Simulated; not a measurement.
One group Y is varied and pulled off as a radical: Y-Sn(N(CH3)2)3. Gas-phase values, no solvent. Each species was relaxed from one start; no search for lower structures was made at this level. In the def2 sets, heavy atoms carry core potentials. Strings in code marks are SMILES.

These are CAM-B3LYP-D3(BJ)/def2-SVP // PBE0-D3(BJ)/def2-SVP values and carry that method's errors. All candidates: neutral, multiplicity 1.

```yaml
LUMO: 1.55 eV
HOMO–LUMO gap: 8.51 eV
HOMO: -6.95 eV
```

### Question
Say which member has these values.
(A) `C[N](C)[Sn]([CH3])([N](C)C)[N](C)C`
(B) `C[N](C)[Sn]([c]1ccccc1)([N](C)C)[N](C)C`
(C) `C[N](C)[Sn]([N](C)C)([N](C)C)[C](F)(F)F`
(D) `C=CC[CH2][Sn]([N](C)C)([N](C)C)[N](C)C`

### Answer
A, `C[N](C)[Sn]([CH3])([N](C)C)[N](C)C`. The others give `C=CC[CH2][Sn]([N](C)C)([N](C)C)[N](C)C`: 1.27 eV, 8.23 eV, -6.97 eV; `C[N](C)[Sn]([c]1ccccc1)([N](C)C)[N](C)C`: 0.54 eV, 7.42 eV, -6.88 eV; `C[N](C)[Sn]([N](C)C)([N](C)C)[C](F)(F)F`: 1.05 eV, 8.26 eV, -7.22 eV
